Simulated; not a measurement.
**Nudged elastic band run: FH₇O₂Si₂**

Input file:

```yaml
crystal:
  periodic: [false, false, false]
  atoms:
    - { symbol: Si, position_ang: [-2.197422, 0.290282, -0.560589] }
    - { symbol: F, position_ang: [-1.223258, -0.519398, -1.61558] }
    - { symbol: H, position_ang: [-3.427722, 0.684514, -1.28535] }
    - { symbol: H, position_ang: [-2.462767, -0.686811, 0.528979] }
    - { symbol: O, position_ang: [-1.412308, 1.644216, -0.079248] }
    - { symbol: H, position_ang: [0.552298, -0.196905, -0.849892] }
    - { symbol: O, position_ang: [0.927019, 0.23009, -0.064129] }
    - { symbol: Si, position_ang: [2.160499, -0.56383, 0.748706] }
    - { symbol: H, position_ang: [-0.487966, 1.462531, 0.173131] }
    - { symbol: H, position_ang: [2.476323, 0.284716, 1.928411] }
    - { symbol: H, position_ang: [1.726965, -1.922377, 1.194031] }
    - { symbol: H, position_ang: [3.368339, -0.706926, -0.118473] }
basis:
  gaussian: { orbitals: def2-SVP }
hamiltonian:
  xc: pbe0
  dispersion: d4
neb:
  order_check: false
  images: 5
  f_tol: 0.05
  max_iterations: 60
  final_atoms:
    - { symbol: Si, position_ang: [-1.15140129, 0.60848803, -0.30310998] }
    - { symbol: F, position_ang: [-1.21526144, -2.23577346, -1.37287165] }
    - { symbol: H, position_ang: [-1.1679756, 0.90818981, -1.75103946] }
    - { symbol: H, position_ang: [-2.40964333, 0.01681675, 0.21577539] }
    - { symbol: O, position_ang: [-0.7775479, 2.03447973, 0.45701988] }
    - { symbol: H, position_ang: [-0.58428892, -1.84267817, -0.80298226] }
    - { symbol: O, position_ang: [0.07594287, -0.50106295, 0.02545216] }
    - { symbol: Si, position_ang: [1.69292445, -0.3015605, 0.4408445] }
    - { symbol: H, position_ang: [-0.93925395, 2.0939159, 1.40278137] }
    - { symbol: H, position_ang: [1.79664848, 0.25622053, 1.82008344] }
    - { symbol: H, position_ang: [2.31383543, -1.65278747, 0.39024624] }
    - { symbol: H, position_ang: [2.36602119, 0.61585379, -0.52220262] }
  initial_path:
    images:
      - { positions_ang: [[-2.197422, 0.290282, -0.560589], [-1.223258, -0.519398, -1.61558], [-3.427722, 0.684514, -1.28535], [-2.462767, -0.686811, 0.528979], [-1.412308, 1.644216, -0.079248], [0.552298, -0.196905, -0.849892], [0.927019, 0.23009, -0.064129], [2.160499, -0.56383, 0.748706], [-0.487966, 1.462531, 0.173131], [2.476323, 0.284716, 1.928411], [1.726965, -1.922377, 1.194031], [3.368339, -0.706926, -0.118473]] }
      - { positions_ang: [[-1.93964029, 0.33146133, -0.52221156], [-1.28195095, -0.82855451, -1.4733528], [-2.73623209, 0.71882479, -1.46860661], [-2.45275705, -0.49958977, 0.5000458], [-1.25847897, 1.71396707, -0.00896319], [0.24231354, -0.62102032, -0.75300139], [0.69472641, -0.06144106, 0.0218998], [2.03810471, -0.50761519, 0.66064997], [-0.57576254, 1.65860046, 0.46303475], [2.2816867, 0.2668208, 1.88733319], [1.94821062, -1.85806159, 0.9501897], [3.03977991, -0.31329001, -0.25702066]] }
      - { positions_ang: [[-1.68185859, 0.37264066, -0.48383412], [-1.3406439, -1.13771101, -1.3311256], [-2.04474217, 0.75313559, -1.65186321], [-2.44274709, -0.31236855, 0.47111261], [-1.10464995, 1.78371815, 0.06132162], [-0.06767091, -1.04513565, -0.65611078], [0.46243382, -0.35297212, 0.1079286], [1.91571041, -0.45140037, 0.57259394], [-0.66355908, 1.85466992, 0.75293849], [2.08705041, 0.24892559, 1.84625538], [2.16945623, -1.79374619, 0.7063484], [2.71122082, 0.08034598, -0.39556832]] }
      - { positions_ang: [[-1.42407688, 0.41381999, -0.44545668], [-1.39933685, -1.44686752, -1.1888984], [-1.35325226, 0.78744638, -1.83511982], [-2.43273714, -0.12514732, 0.44217941], [-0.95082092, 1.85346922, 0.13160643], [-0.37765537, -1.46925097, -0.55922018], [0.23014124, -0.64450318, 0.1939574], [1.79331612, -0.39518556, 0.48453791], [-0.75135562, 2.05073938, 1.04284224], [1.89241411, 0.23103039, 1.80517757], [2.39070185, -1.72943078, 0.46250711], [2.38266173, 0.47398197, -0.53411599]] }
      - { positions_ang: [[-1.33318502, 0.47870934, -0.39800778], [-1.33797838, -1.70983616, -1.25022282], [-1.29149337, 0.82769419, -1.80709303], [-2.4250392, -0.07782596, 0.3667114], [-0.89306325, 1.91380606, 0.24007758], [-0.44653322, -1.5937267, -0.6404742], [0.17874178, -0.59668977, 0.13778898], [1.75985223, -0.36397721, 0.46997344], [-0.8139884, 2.06513155, 1.16282195], [1.86049224, 0.2394271, 1.81014619], [2.36507971, -1.70388301, 0.43842015], [2.37711488, 0.52127258, -0.53014486]] }
      - { positions_ang: [[-1.24229315, 0.54359868, -0.35055888], [-1.27661991, -1.97280481, -1.31154723], [-1.22973449, 0.867942, -1.77906625], [-2.41734126, -0.03050461, 0.2912434], [-0.83530558, 1.97414289, 0.34854873], [-0.51541107, -1.71820244, -0.72172823], [0.12734233, -0.54887636, 0.08162057], [1.72638834, -0.33276885, 0.45540897], [-0.87662117, 2.07952372, 1.28280166], [1.82857036, 0.24782382, 1.81511482], [2.33945757, -1.67833524, 0.4143332], [2.37156804, 0.56856318, -0.52617374]] }
      - { positions_ang: [[-1.15140129, 0.60848803, -0.30310998], [-1.21526144, -2.23577346, -1.37287165], [-1.1679756, 0.90818981, -1.75103946], [-2.40964333, 0.01681675, 0.21577539], [-0.7775479, 2.03447973, 0.45701988], [-0.58428892, -1.84267817, -0.80298226], [0.07594287, -0.50106295, 0.02545216], [1.69292445, -0.3015605, 0.4408445], [-0.93925395, 2.0939159, 1.40278137], [1.79664848, 0.25622053, 1.82008344], [2.31383543, -1.65278747, 0.39024624], [2.36602119, 0.61585379, -0.52220262]] }
```

Launched with:

```bash
$ dft run input.yaml --threads 2 --pin off --max-ram 3072MiB --backend cpu --events-out ev --progress --plain --runs-dir out
```

Output, in part (warnings, iteration lines, the closing report on the highest movable image, with atoms numbered from 0):

```
NEB end point (image 0): max|allowed force component| = 1.216e-2 eV/Å (the criterion of neb.relax_end_points is 1.000e-2)
NEB end point (image 6): max|allowed force component| = 1.718e-2 eV/Å (the criterion of neb.relax_end_points is 1.000e-2)
NEB iter   1: max|band force component| = 1.013e1 eV/Å  barrier→ = 3.8610 eV  barrier← = 3.4676 eV  Δτ_max = 0.1967 Å  (166 SCF iters)
NEB iter   2: max|band force component| = 3.335e0 eV/Å  barrier→ = 1.6354 eV  barrier← = 1.2420 eV  Δτ_max = 0.1974 Å  (138 SCF iters)
NEB iter   3: max|band force component| = 1.960e0 eV/Å  barrier→ = 1.5548 eV  barrier← = 1.1614 eV  Δτ_max = 0.1967 Å  (138 SCF iters)
NEB iter   4: max|band force component| = 1.691e0 eV/Å  barrier→ = 1.7170 eV  barrier← = 1.3235 eV  Δτ_max = 0.1993 Å  (133 SCF iters)
NEB iter   5: max|band force component| = 1.684e0 eV/Å  barrier→ = 1.4516 eV  barrier← = 1.0581 eV  Δτ_max = 0.2000 Å  (134 SCF iters)
NEB iter   6: max|band force component| = 2.814e0 eV/Å  barrier→ = 1.1986 eV  barrier← = 0.8052 eV  Δτ_max = 0.1003 Å  (131 SCF iters)
NEB iter   7: max|band force component| = 1.272e0 eV/Å  barrier→ = 1.2710 eV  barrier← = 0.8776 eV  Δτ_max = 0.1968 Å  (125 SCF iters)
NEB iter   8: max|band force component| = 7.495e-1 eV/Å  barrier→ = 1.4182 eV  barrier← = 1.0247 eV  Δτ_max = 0.2000 Å  (131 SCF iters)
NEB iter   9: max|band force component| = 5.504e-1 eV/Å  barrier→ = 1.4473 eV  barrier← = 1.0539 eV  Δτ_max = 0.2000 Å  (127 SCF iters)
NEB iter  10: max|band force component| = 6.680e-1 eV/Å  barrier→ = 1.4337 eV  barrier← = 1.0403 eV  Δτ_max = 0.1004 Å  (128 SCF iters)
NEB iter  11: max|band force component| = 7.251e-1 eV/Å  barrier→ = 1.4031 eV  barrier← = 1.0097 eV  Δτ_max = 0.0505 Å  (124 SCF iters)
NEB iter  12: max|band force component| = 7.572e-1 eV/Å  barrier→ = 1.3355 eV  barrier← = 0.9421 eV  Δτ_max = 0.0250 Å  (123 SCF iters)
NEB iter  13: max|band force component| = 7.600e-1 eV/Å  barrier→ = 1.3056 eV  barrier← = 0.9121 eV  Δτ_max = 0.0501 Å  (124 SCF iters)
NEB iter  14: max|band force component| = 6.201e-1 eV/Å  barrier→ = 1.2282 eV  barrier← = 0.8347 eV  Δτ_max = 0.0996 Å  (127 SCF iters)
NEB iter  15: max|band force component| = 1.052e0 eV/Å  barrier→ = 1.1243 eV  barrier← = 0.7309 eV  Δτ_max = 0.0501 Å  (120 SCF iters)
NEB iter  16: max|band force component| = 6.000e-1 eV/Å  barrier→ = 1.0295 eV  barrier← = 0.6360 eV  CI = image 4  Δτ_max = 0.1004 Å  (121 SCF iters)
NEB iter  17: max|band force component| = 5.055e-1 eV/Å  barrier→ = 1.1766 eV  barrier← = 0.7832 eV  CI = image 4  Δτ_max = 0.2000 Å  (125 SCF iters)
NEB iter  18: max|band force component| = 4.846e-1 eV/Å  barrier→ = 1.2746 eV  barrier← = 0.8812 eV  CI = image 4  Δτ_max = 0.1002 Å  (121 SCF iters)
NEB iter  19: max|band force component| = 4.365e-1 eV/Å  barrier→ = 1.2451 eV  barrier← = 0.8517 eV  CI = image 4  Δτ_max = 0.2000 Å  (126 SCF iters)
NEB iter  20: max|band force component| = 5.030e-1 eV/Å  barrier→ = 1.1652 eV  barrier← = 0.7718 eV  CI = image 4  Δτ_max = 0.1001 Å  (129 SCF iters)
NEB iter  21: max|band force component| = 4.136e-1 eV/Å  barrier→ = 1.1366 eV  barrier← = 0.7432 eV  CI = image 4  Δτ_max = 0.2000 Å  (117 SCF iters)
NEB iter  22: max|band force component| = 3.296e-1 eV/Å  barrier→ = 1.1072 eV  barrier← = 0.7138 eV  CI = image 4  Δτ_max = 0.2000 Å  (128 SCF iters)
NEB iter  23: max|band force component| = 2.634e-1 eV/Å  barrier→ = 1.0975 eV  barrier← = 0.7040 eV  CI = image 4  Δτ_max = 0.1118 Å  (129 SCF iters)
NEB iter  24: max|band force component| = 4.864e-1 eV/Å  barrier→ = 1.1174 eV  barrier← = 0.7239 eV  CI = image 4  Δτ_max = 0.0560 Å  (125 SCF iters)
NEB iter  25: max|band force component| = 4.102e-1 eV/Å  barrier→ = 1.0978 eV  barrier← = 0.7043 eV  CI = image 4  Δτ_max = 0.0561 Å  (123 SCF iters)
NEB iter  26: max|band force component| = 1.760e-1 eV/Å  barrier→ = 1.0800 eV  barrier← = 0.6866 eV  CI = image 4  Δτ_max = 0.0705 Å  (121 SCF iters)
NEB iter  27: max|band force component| = 1.276e-1 eV/Å  barrier→ = 1.0783 eV  barrier← = 0.6849 eV  CI = image 4  Δτ_max = 0.0286 Å  (120 SCF iters)
NEB iter  28: max|band force component| = 7.590e-2 eV/Å  barrier→ = 1.0766 eV  barrier← = 0.6832 eV  CI = image 4  Δτ_max = 0.0186 Å  (122 SCF iters)
NEB iter  29: max|band force component| = 7.784e-2 eV/Å  barrier→ = 1.0752 eV  barrier← = 0.6818 eV  CI = image 4  Δτ_max = 0.0093 Å  (122 SCF iters)
NEB iter  30: max|band force component| = 3.503e-2 eV/Å  barrier→ = 1.0752 eV  barrier← = 0.6817 eV  CI = image 4  Δτ_max = 0.0000 Å  (234 SCF iters)
Total energy: -22658.77473411 eV, -832.6946128095 hartree
Atom 0 at    -1.279904     0.290970    -0.438671 Å, force     0.002138    -0.025463     0.003202 eV/Å
Atom 1 at    -1.579758    -1.483733    -1.066313 Å, force    -0.017891     0.022809    -0.003078 eV/Å
Atom 2 at    -1.305379     0.761343    -1.839832 Å, force    -0.004598     0.003654    -0.000220 eV/Å
Atom 3 at    -2.497581     0.139505     0.401571 Å, force     0.001979     0.000001     0.002709 eV/Å
Atom 4 at    -0.536660     1.643278     0.284549 Å, force     0.026192     0.015239    -0.018087 eV/Å
Atom 5 at    -0.406790    -1.535592    -0.566742 Å, force     0.028434    -0.009488     0.013600 eV/Å
Atom 6 at     0.164060    -0.759266    -0.038546 Å, force    -0.031706    -0.023021    -0.028957 eV/Å
Atom 7 at     1.736159    -0.285792     0.422076 Å, force     0.009747     0.024164     0.020683 eV/Å
Atom 8 at    -0.795194     1.821778     1.192695 Å, force    -0.012235    -0.004396     0.014838 eV/Å
Atom 9 at     1.692185     0.247661     1.807262 Å, force    -0.001767     0.002108    -0.001387 eV/Å
Atom 10 at     2.532377    -1.543567     0.385482 Å, force     0.000509     0.002316    -0.004073 eV/Å
Atom 11 at     2.276486     0.703517    -0.543536 Å, force    -0.000802    -0.007924     0.000770 eV/Å
Dipole moment:     0.401060    -0.008951     0.408960 e Å
```

The run converged. A vibrational analysis at the climbing image gives one clearly imaginary mode, 573i cm⁻¹: a first-order saddle point. The orbitals stay closed-shell, which can raise the energy where a bond breaks towards radicals; this wasn't checked here.

Final band (atoms are numbered from 1 in the order of the input):

| image | path coordinate (Å) | energy (kcal/mol) | Si1–F2 (Å) | H6–O7 (Å) | Si1–O7 (Å) |
| --- | --- | --- | --- | --- | --- |
| 0 | 0.00 | 0.0 | 1.65 | 0.97 | 3.16 |
| 1 | 1.75 | 0.2 | 1.65 | 0.97 | 3.23 |
| 2 | 3.50 | 0.7 | 1.65 | 0.97 | 3.32 |
| 3 | 5.24 | 8.8 | 1.65 | 0.97 | 2.96 |
| 4 | 6.99 | 24.8 | 1.91 | 1.10 | 1.83 |
| 5 | 7.72 | 11.3 | 2.51 | 1.58 | 1.71 |
| 6 | 8.45 | 9.1 | 3.04 | 1.71 | 1.69 |

The run took 5.6 min on 2 threads of Intel(R) Xeon(R) 6975P-C (Granite Rapids), with other jobs on the host, peak memory 0.29 GiB.
